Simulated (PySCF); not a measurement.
**`C[Se]C(C)=C=CF`, C5H7FSe**

Molfile (atoms numbered from 1):
```
C5H7FSe
     RDKit          3D

 14 13  0  0  0  0  0  0  0  0999 V2000
    2.2734    0.2381    0.2921 C   0  0  0  0  0  0  0  0  0  0  0  0
    1.3137   -1.3628   -0.2106 Se  0  0  0  0  0  2  0  0  0  0  0  0
   -0.4584   -0.6446   -0.2041 C   0  0  0  0  0  0  0  0  0  0  0  0
   -1.5075   -1.6301   -0.6308 C   0  0  0  0  0  0  0  0  0  0  0  0
   -0.6988    0.6007    0.1332 C   0  0  0  0  0  0  0  0  0  0  0  0
   -0.9292    1.8314    0.5128 C   0  0  0  0  0  0  0  0  0  0  0  0
   -0.9282    2.8767   -0.3260 F   0  0  0  0  0  0  0  0  0  0  0  0
    1.9669    0.5671    1.2934 H   0  0  0  0  0  0  0  0  0  0  0  0
    2.0829    1.0351   -0.4393 H   0  0  0  0  0  0  0  0  0  0  0  0
    3.3405   -0.0214    0.2950 H   0  0  0  0  0  0  0  0  0  0  0  0
   -1.3497   -1.9281   -1.6795 H   0  0  0  0  0  0  0  0  0  0  0  0
   -2.5107   -1.1944   -0.5361 H   0  0  0  0  0  0  0  0  0  0  0  0
   -1.4568   -2.5422   -0.0154 H   0  0  0  0  0  0  0  0  0  0  0  0
   -1.1500    2.1315    1.5433 H   0  0  0  0  0  0  0  0  0  0  0  0
  1  2  1  0
  2  3  1  0
  3  4  1  0
  3  5  2  0
  5  6  2  0
  6  7  1  0
  1  8  1  0
  1  9  1  0
  1 10  1  0
  4 11  1  0
  4 12  1  0
  4 13  1  0
  6 14  1  0
M  END
```

The calculation used PySCF 2.14.0, TDDFT CAM-B3LYP/aug-cc-pVDZ excited states, vertical, gas phase. Geometry: PBE0-D3(BJ)/def2-SVP.

The calculation is non-relativistic, which matters for the atoms heavier than Zn.

(1) Give the one- and two-photon strengths of the lowest singlets.

Results:

(1) δ for parallel linear polarisation; σ at the peak of a Lorentzian of half width 0.1 eV, single beam; Ω is circular over linear.
| state | E (eV) | f | photon λ (nm) | δ (au) | σ (GM) | Ω | main |
| --- | --- | --- | --- | --- | --- | --- | --- |
| S1 | 4.47 | 0.000 | 555 | 6.46 | 0.05 | 1.34 | HOMO→LUMO+1 0.41, HOMO→LUMO 0.17 |
| S2 | 5.19 | 0.011 | 478 | 22.7 | 0.22 | 0.71 | HOMO−1→LUMO+2 0.35, HOMO−1→LUMO 0.18 |
| S3 | 5.25 | 0.125 | 472 | 216 | 2.18 | 0.92 | HOMO→LUMO+2 0.32, HOMO→LUMO 0.27 |
| S4 | 5.37 | 0.007 | 462 | 10.7 | 0.11 | 1.48 | HOMO→LUMO+3 0.43, HOMO→LUMO+5 0.09 |
| S5 | 5.49 | 0.029 | 452 | 180 | 1.99 | 1.47 | HOMO→LUMO+2 0.41, HOMO→LUMO 0.27 |
| S6 | 6.19 | 0.008 | 400 | 318 | 4.46 | 0.64 | HOMO→LUMO+4 0.46, HOMO→LUMO+3 0.20 |

Among these, the strongest one-photon state is S3, the strongest two-photon state S6, with a dipole change of 4.3 D (relaxed, norm of the difference vector).

Time and hardware: the PySCF run behind this (14 atoms in its input) took 50 s on one thread of AMD EPYC 7R13. The host was shared with other jobs.
